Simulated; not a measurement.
The numbers below are computed, except where a source is named.
Neutral tennessine, 117 electrons, occupied as [Rn] 5f13.5 6d10 7s1.5 7p6 (fractional occupations, a model configuration). Level of theory: Dirac Kohn-Sham, PBEsol, spin-unpolarised, spherical densities, point nucleus; open shells fill j = l - 1/2 first (a radial shooting solver on a logarithmic mesh with Libxc functionals).

Spin-orbit splittings of the eigenvalues, e(l+1/2) - e(l-1/2), with zeta = 2 splitting/(2l+1) and mean radii in bohr:

| shell | occ. | splitting (eV) | zeta (eV) | <r> j=l-1/2 | <r> j=l+1/2 |
|---|---|---|---|---|---|
| 2p | 6 | 14170 | 9450 | 0.02788 | 0.04239 |
| 3p | 6 | 3461 | 2307 | 0.09005 | 0.1160 |
| 3d | 10 | 547.0 | 218.8 | 0.09855 | 0.1053 |
| 4p | 6 | 1001 | 667.6 | 0.2056 | 0.2523 |
| 4d | 10 | 150.8 | 60.33 | 0.2432 | 0.2550 |
| 4f | 14 | 45.03 | 12.87 | 0.2338 | 0.2392 |
| 5p | 6 | 297.1 | 198.1 | 0.4180 | 0.5069 |
| 5d | 10 | 40.04 | 16.02 | 0.5302 | 0.5549 |
| 5f | 13.5 | 9.226 | 2.636 | 0.6176 | 0.6318 |
| 6p | 6 | 70.56 | 47.04 | 0.8612 | 1.073 |
| 6d | 10 | 6.530 | 2.612 | 1.288 | 1.371 |
| 7p | 6 | 8.588 | 5.725 | 2.140 | 3.012 |

Run time: the run behind this needed 0.23 s on one thread (processor not recorded).
